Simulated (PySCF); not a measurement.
Method: PySCF with PBE-D3(BJ)/def2-TZVP // PBE0-D3(BJ)/def2-SVP. Isolated molecules, 0 K electronic values unless said otherwise. Excitations are Tamm–Dancoff values on a coarser integration grid. The basis has no diffuse functions, so Rydberg states are missing or too high.

Reference species: [Al(CH3)3(NH3)] (neutral, multiplicity 1).

```json
{
 "dipole_moment": "4.86 D",
 "S1 oscillator strength": "0.009",
 "S1 excitation (TDA)": "4.59 eV"
}
```

After one change: the dipole moment falls by 3.38 D; the S1 oscillator strength stays essentially unchanged; the S1 excitation (TDA) drops by 1.44 eV.

Task: What was changed between the two runs? The new species is one of these.
A) [Al(CH3)3(NCH)]
B) [Al(CH3)3(CO)]
C) [Al(CH3)3(CH3CN)]
D) [Al(CH3)3(N(CH3)3)]

Result: B, [Al(CH3)3(CO)]
